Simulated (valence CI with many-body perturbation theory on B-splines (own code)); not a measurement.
E1 transitions of Bk64+

Computed by valence CI with perturbative core correlation (CI+MBPT): five valence electrons over a frozen Dirac-Fock core [Ar] 3d10, a basis of 9 s, 9 p, 8 d, 6 f, 3 g, 1 h functions for each j, with the one-electron correlation potential Σ1 (screened to all orders), the two-electron term Σ2, the three-electron term Σ3, Breit, model QED; selected single and double excitations, second order for the rest (own B-spline code, finite nucleus).

The last digits are not significant, and no measured levels were compared; by estimate large intervals hold to a few tenths of a per cent, small ones and those within an open d or f shell to about a per cent. Among the levels kept, up to 520 cm⁻¹ of a level comes from second order outside the variational space, and about a tenth of that is noise between levels of different J, which matters for small intervals.

Lines 51 to 100 of 221 in falling wavelength, among levels below 1012.3 eV, chosen from the strongest by gf and those to the six lowest levels. Wavelengths and rates use the calculated energies. Electric multipoles are in the length gauge, E1 and E2 with the static RPA response of the core. Weak lines are less certain than strong ones. Lines between different terms over intervals too small for the method are left out, as are lines whose strength nearly cancels. Where a level lies close to another of its J and parity, the split of strength between their lines is uncertain. The highest levels of a list are the least certain.

Levels are named by their leading jj configuration (3d3/2^4 stands for four electrons in 3d with j = 3/2), which in mixed levels can hold well under half, so a name can repeat and another be missing. Letters in brackets count levels of one name in rising energy.

```tsv
λ vac (Å)	Upper	Lower	A (s⁻¹)	log gf	Branch %
64.70	(4s 4p1/2^2 4p3/2 4d3/2) J=5/2 [b]	(4s^2 4p1/2 4p3/2 4d3/2) J=3/2 [a]	7.51e+09	-1.55	0.1
64.44	(4s 4p1/2^2 4p3/2 4d3/2) J=1/2 [b]	(4s^2 4p1/2 4p3/2 4d3/2) J=3/2 [a]	6.64e+10	-1.08	1.4
64.23	(4s 4p1/2^2 4p3/2 4d5/2) J=7/2 [b]	(4s^2 4p1/2 4p3/2 4d5/2) J=7/2 [a]	2.71e+10	-0.87	0.6
58.62	(4s 4p1/2^2 4p3/2 4d3/2) J=5/2 [a]	(4s 4p1/2^2 4p3/2^2) J=3/2	1.30e+10	-1.40	11.0
57.86	(4s 4p1/2^2 4p3/2 4d3/2) J=3/2 [a]	(4s 4p1/2^2 4p3/2^2) J=1/2	1.35e+10	-1.57	4.5
57.63	(4s^2 4p1/2 4d3/2^2) J=5/2	(4s^2 4p1/2 4p3/2 4d3/2) J=5/2 [b]	1.55e+10	-1.33	0.4
56.72	(4s^2 4p1/2 4d3/2 4d5/2) J=7/2	(4s^2 4p1/2 4p3/2 4d5/2) J=7/2 [b]	8.40e+09	-1.49	1.4
56.12	(4s^2 4p1/2 4p3/2 4d3/2) J=3/2 [a]	(4s^2 4p1/2 4p3/2^2) J=1/2	1.20e+10	-1.64	2.2
56.11	(4s^2 4p1/2 4p3/2 4d3/2) J=1/2 [a]	(4s^2 4p1/2 4p3/2^2) J=1/2	1.14e+10	-1.97	31.6
56.07	(4s^2 4p1/2 4d3/2 4d5/2) J=5/2	(4s^2 4p1/2 4p3/2 4d5/2) J=7/2 [b]	9.06e+09	-1.59	0.8
54.42	(4s^2 4p1/2 4d3/2 4d5/2) J=3/2 [a]	(4s^2 4p1/2 4p3/2 4d5/2) J=5/2 [b]	1.58e+10	-1.55	1.3
53.95	(4s^2 4p1/2 4p3/2 4d3/2) J=5/2 [a]	(4s^2 4p1/2 4p3/2^2) J=5/2	2.88e+10	-1.12	79.5
53.63	(4s^2 4p1/2 4p3/2 4d3/2) J=3/2 [a]	(4s^2 4p1/2 4p3/2^2) J=5/2	3.12e+10	-1.27	5.6
53.25	(4s 4p1/2^2 4p3/2 4d3/2) J=3/2 [b]	(4s 4p1/2^2 4p3/2^2) J=3/2	3.14e+10	-1.27	1.3
52.80	(4s^2 4p1/2 4d3/2 4d5/2) J=7/2	(4s^2 4p1/2 4p3/2 4d5/2) J=5/2 [a]	1.55e+10	-1.28	2.5
52.52	(4s 4p1/2^2 4p3/2 4d3/2) J=5/2 [a]	(4s 4p1/2^2 4p3/2^2) J=5/2	2.79e+10	-1.16	23.8
52.33	(4s 4p1/2^2 4p3/2 4d3/2) J=3/2 [a]	(4s 4p1/2^2 4p3/2^2) J=5/2	5.66e+10	-1.03	18.7
52.22	(4s^2 4p1/2 4p3/2 4d3/2) J=5/2 [a]	(4s^2 4p1/2 4p3/2^2) J=3/2	8.77e+06	-4.67	0.0
52.19	(4s^2 4p1/2 4d3/2^2) J=1/2	(4s^2 4p1/2 4p3/2 4d3/2) J=1/2 [b]	3.65e+10	-1.53	0.4
52.09	(4s^2 4p1/2 4p3/2 4d3/2) J=7/2	(4s^2 4p1/2 4p3/2^2) J=5/2	7.62e+09	-1.61	99.2
51.92	(4s^2 4p1/2 4p3/2 4d3/2) J=3/2 [a]	(4s^2 4p1/2 4p3/2^2) J=3/2	1.78e+10	-1.54	3.2
51.91	(4s^2 4p1/2 4p3/2 4d3/2) J=1/2 [a]	(4s^2 4p1/2 4p3/2^2) J=3/2	2.14e+10	-1.76	59.4
51.85	(4s^2 4p1/2 4d3/2 4d5/2) J=7/2	(4s^2 4p1/2 4p3/2 4d5/2) J=9/2	1.42e+10	-1.34	2.3
51.83	(4s^2 4p1/2^2 4d3/2) J=3/2	(4s^2 4p1/2^2 4p3/2) J=3/2	5.16e+10	-1.08	100.0
51.31	(4s 4p1/2^2 4p3/2 4d3/2) J=1/2 [b]	(4s 4p1/2^2 4p3/2^2) J=3/2	4.12e+10	-1.49	0.9
51.03	(4s^2 4p1/2 4d3/2 4d5/2) J=9/2	(4s^2 4p1/2 4p3/2 4d5/2) J=9/2	5.15e+10	-0.70	16.4
50.89	(4s^2 4p1/2 4p3/2 4f5/2) J=7/2 [a]	(4s^2 4p1/2 4p3/2 4d5/2) J=7/2 [b]	8.22e+09	-1.59	0.1
50.85	(4s^2 4p1/2 4d3/2^2) J=5/2	(4s^2 4p1/2 4p3/2 4d3/2) J=3/2 [a]	2.25e+10	-1.28	0.5
50.79	(4s 4p1/2^2 4p3/2 4d3/2) J=7/2	(4s 4p1/2^2 4p3/2^2) J=5/2	1.09e+10	-1.47	9.0
50.57	(4s^2 4p1/2 4d3/2^2) J=5/2	(4s^2 4p1/2 4p3/2 4d3/2) J=5/2 [a]	2.83e+10	-1.19	0.7
50.50	(4s^2 4p1/2 4d3/2^2) J=3/2	(4s^2 4p1/2 4p3/2 4d3/2) J=3/2 [b]	1.91e+10	-1.53	0.1
49.99	(4s^2 4p1/2 4d3/2 4d5/2) J=7/2	(4s^2 4p1/2 4p3/2 4d5/2) J=7/2 [a]	9.68e+09	-1.54	1.6
49.81	(4s^2 4p1/2 4d3/2^2) J=3/2	(4s^2 4p1/2 4p3/2 4d3/2) J=5/2 [b]	2.60e+10	-1.41	0.1
49.00	(4s^2 4p1/2 4p3/2 4d3/2) J=3/2 [b]	(4s^2 4p1/2 4p3/2^2) J=1/2	7.77e+09	-1.95	0.0
48.79	(4s^2 4p1/2 4p3/2 4d3/2) J=1/2 [b]	(4s^2 4p1/2 4p3/2^2) J=1/2	2.15e+09	-2.81	0.0
47.71	(4s^2 4p1/2 4p3/2 4d3/2) J=5/2 [b]	(4s^2 4p1/2 4p3/2^2) J=5/2	6.58e+09	-1.87	0.1
47.58	(4s^2 4p1/2^2 4f5/2) J=5/2	(4s^2 4p1/2^2 4d5/2) J=5/2	2.06e+10	-1.38	2.7
47.09	(4s^2 4p1/2 4p3/2 4d3/2) J=3/2 [b]	(4s^2 4p1/2 4p3/2^2) J=5/2	6.02e+09	-2.10	0.0
46.35	(4s^2 4p1/2 4p3/2 4d3/2) J=5/2 [b]	(4s^2 4p1/2 4p3/2^2) J=3/2	3.89e+09	-2.12	0.0
45.76	(4s^2 4p1/2 4p3/2 4d3/2) J=3/2 [b]	(4s^2 4p1/2 4p3/2^2) J=3/2	2.14e+09	-2.57	0.0
45.58	(4s^2 4p1/2 4p3/2 4d3/2) J=1/2 [b]	(4s^2 4p1/2 4p3/2^2) J=3/2	4.13e+10	-1.59	0.3
45.40	(4s^2 4p1/2 4p3/2 4f5/2) J=7/2 [a]	(4s^2 4p1/2 4p3/2 4d5/2) J=7/2 [a]	2.04e+10	-1.30	0.3
42.83	(4s^2 4p1/2^2 4f7/2) J=7/2	(4s^2 4p1/2^2 4d5/2) J=5/2	4.42e+11	-0.01	99.9
39.67	(4s^2 4p1/2 4p3/2 4d5/2) J=7/2 [a]	(4s^2 4p1/2 4p3/2^2) J=5/2	2.42e+09	-2.34	87.3
39.66	(4s^2 4p1/2 4p3/2 4d5/2) J=3/2 [a]	(4s^2 4p1/2 4p3/2^2) J=1/2	6.19e+09	-2.23	0.9
39.32	(4s 4p1/2^2 4p3/2 4d5/2) J=3/2 [a]	(4s 4p1/2^2 4p3/2^2) J=3/2	3.36e+11	-0.51	25.3
39.08	(4s 4p1/2^2 4p3/2 4d5/2) J=3/2 [a]	(4s 4p1/2^2 4p3/2^2) J=1/2	9.06e+10	-1.08	6.8
38.44	(4s^2 4p1/2 4d3/2 4d5/2) J=7/2	(4s^2 4p1/2 4p3/2 4d3/2) J=7/2	2.21e+11	-0.41	36.2
38.40	(4s^2 4p1/2 4p3/2 4d5/2) J=3/2 [a]	(4s^2 4p1/2 4p3/2^2) J=5/2	7.21e+10	-1.20	10.4
38.14	(4s^2 4p1/2 4d3/2 4d5/2) J=5/2	(4s^2 4p1/2 4p3/2 4d3/2) J=7/2	3.94e+10	-1.29	3.6
```

Question: How does gf follow from A for the line at 57.86 Å?

Answer: gf = 1.4992 × (2J+1)_upper × A / σ², with σ = 1728242 cm⁻¹ and 2J+1 = 4: gf = 0.0272.

Timing: the calculation behind this took 4.3 min (wall time) on one thread of Arm Neoverse V1. The host was shared, so the time is rough.
